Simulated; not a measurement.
Values are calculated unless marked as measured or tabulated.
All-electron atom: Po27+ in [Kr] 4d10 4f11. Code: a radial shooting solver on a logarithmic mesh with Libxc functionals. Model: Dirac Kohn-Sham, PBE, spin-unpolarised, spherical densities, finite nucleus; open shells fill j = l - 1/2 first; Fermi nuclear charge, rms radius 5.5628 fm.

Unscreened Slater integrals over Kohn-Sham orbitals (eV). Large and small components are both included.

| integral | value |
|---|---|
| F0(4f7/2,4f7/2) | 62.835 |
| F2(4f7/2,4f7/2) | 32.695 |
| F4(4f7/2,4f7/2) | 21.182 |
| F6(4f7/2,4f7/2) | 15.447 |
| F0(4f7/2,4f5/2) | 63.178 |
| F2(4f7/2,4f5/2) | 32.830 |
| F4(4f7/2,4f5/2) | 21.260 |
| G2(4f7/2,4f5/2) | 32.593 |
| G4(4f7/2,4f5/2) | 21.113 |
| G6(4f7/2,4f5/2) | 15.396 |
| F0(4f7/2,4d5/2) | 61.409 |
| F2(4f7/2,4d5/2) | 30.700 |
| F4(4f7/2,4d5/2) | 19.945 |
| G1(4f7/2,4d5/2) | 33.405 |
| G3(4f7/2,4d5/2) | 22.345 |
| G5(4f7/2,4d5/2) | 16.207 |
| F0(4f7/2,4d3/2) | 62.178 |
| F2(4f7/2,4d3/2) | 31.179 |
| G3(4f7/2,4d3/2) | 22.810 |
| G5(4f7/2,4d3/2) | 16.508 |
| F0(4f5/2,4f5/2) | 63.529 |
| F2(4f5/2,4f5/2) | 32.975 |
| F4(4f5/2,4f5/2) | 21.346 |
| F0(4f5/2,4d5/2) | 61.719 |
| F2(4f5/2,4d5/2) | 30.737 |
| F4(4f5/2,4d5/2) | 19.933 |
| G1(4f5/2,4d5/2) | 33.189 |
| G3(4f5/2,4d5/2) | 22.212 |
| G5(4f5/2,4d5/2) | 16.113 |
| F0(4f5/2,4d3/2) | 62.503 |
| F2(4f5/2,4d3/2) | 31.233 |
| G1(4f5/2,4d3/2) | 34.344 |
| G3(4f5/2,4d3/2) | 22.868 |
| F0(4d5/2,4d5/2) | 60.905 |
| F2(4d5/2,4d5/2) | 31.112 |
| F4(4d5/2,4d5/2) | 21.037 |
| F0(4d5/2,4d3/2) | 61.619 |
| F2(4d5/2,4d3/2) | 31.403 |
| G2(4d5/2,4d3/2) | 31.232 |
| G4(4d5/2,4d3/2) | 21.123 |
| F0(4d3/2,4d3/2) | 62.370 |
| F2(4d3/2,4d3/2) | 31.753 |

The run behind this took 0.13 s on one thread (processor not recorded).
